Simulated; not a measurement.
Breaking the Al1–H2 bond in AlH6N (SMILES N.[AlH3]) (multiplicity 1 held, fragments rigid). Energies count from the point at 1.597 Å.
Geometry at that point (charge 0, multiplicity 1):
```xyz
8

Al    -0.646    -0.109     0.477
H      0.067    -0.815     1.718
H     -1.093     1.414     0.653
H     -1.525    -1.027    -0.489
N      1.008     0.169    -0.743
H      0.747     0.623    -1.614
H      1.445    -0.719    -0.973
H      1.705     0.750    -0.286
```

Signs of static correlation in cc-pV(D+d)Z, with CASSCF(2,2), from runs.

| R (Å) | T1 of restricted CCSD | ⟨S²⟩ of UHF | largest double amplitude of restricted CCSD | weight of the CASSCF reference in MRCISD | CASSCF natural occupations |
|---|---|---|---|---|---|
| 1.277 | 0.008 | 0.000 | 0.027 | 0.909 | 1.99 0.01 |
| 1.437 | 0.008 | 0.000 | 0.027 | 0.909 | 1.99 0.01 |
| 1.597 | 0.008 | 0.000 | 0.026 | 0.909 | 1.98 0.02 |
| 1.756 | 0.008 | 0.000 | 0.031 | 0.909 | 1.97 0.03 |
| 1.916 | 0.009 | 0.000 | 0.039 | 0.910 | 1.96 0.04 |
| 2.155 | 0.011 | 0.000 | 0.080 | 0.910 | 1.94 0.06 |
| 2.395 | 0.014 | 0.000 | [?] | 0.911 | 1.91 0.09 |
| 2.794 | 0.023 | 0.520 | 0.172 | 0.911 | 1.84 0.16 |
| 3.193 | [?] | 0.800 | 0.325 | 0.911 | 1.72 0.28 |
| 3.672 | 0.066 | 0.933 | 0.503 | 0.911 | 1.52 0.48 |
| 4.311 | 0.104 | 0.986 | 0.778 | 0.911 | 1.27 0.73 |
| 5.109 | 0.135 | 1.000 | 1.042 | 0.911 | 1.10 0.90 |

Q: Some entries are withheld; supply them.

A: 
- 2.395, largest double amplitude of restricted CCSD: 0.124
- 3.193, T1 of restricted CCSD: 0.039

Doubts at one or more of the structures used: a restricted determinant that unrestricted orbitals would lower (R-CCSD(T)/cc-pV(D+d)Z); other coupled-cluster roots lie near (R-CCSD(T)/cc-pV(D+d)Z); T1 above 0.05 (R-CCSD(T)/cc-pV(D+d)Z, U-CCSD(T)/cc-pV(D+d)Z); a spin-contaminated determinant (U-CCSD(T)/cc-pV(D+d)Z).
